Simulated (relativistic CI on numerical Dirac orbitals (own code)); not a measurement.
Radial Dirac CI calculation of Fm²⁺.

Command:

```sh
python run_levels.py task.json out
```

Input:

```
atom Fm  Z=100  charge=2  electrons=98
nucleus A=257  rms_radius_fm=5.8852
hamiltonian dirac-coulomb  breit=on  qed=on  c_scale=1
orbitals kli  potential=per-configuration
slater_scale 1
correlation none
mixing on
grid step=0.0125 r_max=107.9
scf mixing=0.4 start=green max_iterations=150 tolerance=2e-08 node_fill=0.05
configurations
  [Rn] 5f12
  [Rn] 5f11 7s
end
```

Output:

```
SCF 1: [Rn] 5f12
 iter      energy (Ha)   residual   last orbital (Ha)
    1    -34802.307285   3.20e+00     -3.24496
    2    -34858.483230   1.16e+00     -1.86825
    3    -34862.133741   4.67e-01     -1.63308
    4    -34862.809532   2.39e-01     -1.65454
    5    -34862.957847   8.72e-02     -1.60789
    6    -34862.961931   2.76e-02     -1.57338
    7    -34862.967280   1.49e-02     -1.57820
    8    -34862.971688   1.08e-03     -1.58479
    9    -34862.971580   5.22e-04     -1.58460
   10    -34862.971476   4.01e-06     -1.58438
   11    -34862.971475   1.22e-06     -1.58438
   12    -34862.971475   5.69e-07     -1.58438
   13    -34862.971475   2.09e-08     -1.58438
   14    -34862.971475   1.79e-09     -1.58438
SCF 2: [Rn] 5f11 7s
 iter      energy (Ha)   residual   last orbital (Ha)
    1    -34806.347452   3.09e+00     -1.24105
    2    -34858.212361   1.17e+00     -0.84773
    3    -34862.075060   4.52e-01     -0.76200
    4    -34862.751679   2.18e-01     -0.75138
    5    -34862.840647   8.02e-02     -0.73939
    6    -34862.839988   2.25e-02     -0.72914
    7    -34862.844922   4.80e-03     -0.73090
    8    -34862.846927   3.73e-03     -0.73157
    9    -34862.846186   6.23e-06     -0.73114
   10    -34862.846197   5.39e-05     -0.73114
   11    -34862.846187   1.99e-06     -0.73113
   12    -34862.846186   3.79e-07     -0.73113
   13    -34862.846186   3.87e-09     -0.73113
orbital energies (Ha): 5p3/2 -10.2624  5d3/2 -6.0745  5d5/2 -5.5591  6s -2.9811  6p1/2 -2.1280  6p3/2 -1.5844  5f5/2 -1.0118  5f7/2 -0.9409
configuration averages (Ha): Dirac-Coulomb, Breit, QED
  5f12                        -34862.971475   51.223389   36.669557
  5f11 7s                     -34862.846186   51.227944   36.671650
levels: no., configuration, term, J, E (cm-1), weight
   1 5f12                   3H   6                0.0  0.98
   2 5f12                   3F   4             4123.4  0.60
   3 5f11 7s                5I*  8             7499.2  0.92
   4 5f11 7s                3I*  7             9323.0  0.66
   5 5f12                   3H   5            13130.9  1.00
   6 5f12                   3F   2            15024.8  0.47
   7 5f12                   3H   4            17227.8  0.39
   8 5f12                   3F   3            18485.6  1.00
   9 5f11 7s                3G*  5            19142.0  0.39
  10 5f11 7s                3F*  4            19987.1  0.25
  11 5f11 7s                5I*  6            20459.9  0.51
  12 5f11 7s                5I*  7            20609.9  0.71
  13 5f11 7s                1H*  5            21482.6  0.27
  14 5f11 7s                3I*  6            21814.7  0.59
lowest total energy -34775.171236 Ha
end: converged
```

With so few configurations and no correlation, terms lie too far apart (by 10 to 50 % or more near neutrality), their order can be wrong, and levels of other configurations are missing. Terms and fine structure of an open d or f shell near neutrality can be off by tens of per cent either way. Levels that differ in their count of f electrons can be misplaced by tens of thousands of cm⁻¹.
